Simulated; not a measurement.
Correlation energies from several functionals, in hartree. Species: Th4+ [Rn]; As [Ar] 3d10 4s2 4p3; Np14+ [Xe] 4f14 5d10 6s1. Method: non-relativistic Kohn-Sham, PBE, spin-polarised, spherical densities, point nucleus; computed with a radial shooting solver on a logarithmic mesh with Libxc functionals. Every spin shell is full or empty, so the densities are truly spherical. Functionals are evaluated on that one density, not self-consistently.

functional	Th4+	As	Np14+
PW92	-9.2452	-2.9270	-8.9608
VWN5	-9.2817	-2.9411	-8.9958
PZ	-9.2568	-2.9214	-8.9742
Wigner	-4.6801	-1.6709	-4.3286
PBEsol	-6.0976	-1.7847	-5.8158
LYP	-4.7584	-1.5567	-4.5044
P86	-6.1309	-1.7725	-5.8667
TPSS	-5.4523	-1.5608	-5.2009
revTPSS	-5.4942	-1.5859	-5.2327
SCAN	-5.4774	-1.5690	-5.1996
r2SCAN	-5.4988	-1.5802	-5.2135
B95	-6.8370	-1.8590	-6.6434

Time and hardware: 3 timed runs behind this needed 0.21 to 0.32 s of wall time each, on one thread (processor not recorded).
